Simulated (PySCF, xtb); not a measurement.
acetone (C₃H₆O), SMILES C(=O)(C)C.

GFN2-xTB (xtb) at its own geometry gives an orbital gap of 4.08 eV and a dipole moment of 3.12 D.

The structure is a stationary point at B3LYP-D3(BJ)/def2-TZVP.

Q: What does HF/def2-TZVP (PySCF) give? (The exact figures need the calculation; the answer reports its results.)

A: gap 14.80 eV (levels -11.20 and 3.60 eV), dipole 3.24 D.
